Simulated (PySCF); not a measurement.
Lowest empty level (eV) of eight silicon and germanium compounds: PBE beside PBE0, computed with PySCF for isolated molecules in the bases named; differences from unrounded values. The eight are the first of their class met in an unordered collection, after screening for sound electronic states; none was chosen by its value. Each molecule has one DFT geometry for both levels.

```
molecule                                                 basis   PBE0    PBE  difference
---------------------------------------------------  ---------  -----  -----  ----------
1-fluorosilolane (C4H9FSi), SMILES F[SiH]1CCCC1      def2-TZVP   0.63    [?]         [?]
Si(H)(F)(OMe)(NH2) (CH6FNOSi), SMILES [SiH](OC)(F)N  def2-TZVP   0.93   0.09       -0.84
C₄H₇FSi, SMILES [Si@@H](C=C=C)(C)F                   def2-TZVP  -0.57  -1.53       -0.95
CH₇FO₂Si₂, SMILES O[Si](O)(F)C[SiH3]                 def2-TZVP   0.26  -0.60       -0.86
CH10FNSi3, SMILES C[Si@H](N[SiH3])[SiH2]F            def2-TZVP  -0.72  -1.58       -0.86
C3H7ClOSi, SMILES O=CCC[SiH2]Cl                      def2-TZVP  -1.32  -2.53       -1.21
C3H5FSi, SMILES FC=C=C[SiH3]                         def2-TZVP  -1.09    [?]         [?]
CH₇F₂NSi₂, SMILES N[Si@H](F)C[SiH2]F                 def2-TZVP   0.21    [?]         [?]
```

Question: Complete the blanks. (An estimate is asked for; the answer gives what the named calculation found.)

Answer: 
- 1-fluorosilolane (C4H9FSi), SMILES F[SiH]1CCCC1, PBE: -0.24
- 1-fluorosilolane (C4H9FSi), SMILES F[SiH]1CCCC1, difference: -0.88
- C3H5FSi, SMILES FC=C=C[SiH3], PBE: -2.08
- C3H5FSi, SMILES FC=C=C[SiH3], difference: -0.98
- CH₇F₂NSi₂, SMILES N[Si@H](F)C[SiH2]F, PBE: -0.67
- CH₇F₂NSi₂, SMILES N[Si@H](F)C[SiH2]F, difference: -0.88

PBE lies below PBE0 in 8 and above it in 0 of the eight; the mean signed difference is -0.93 and the largest -1.21 eV.
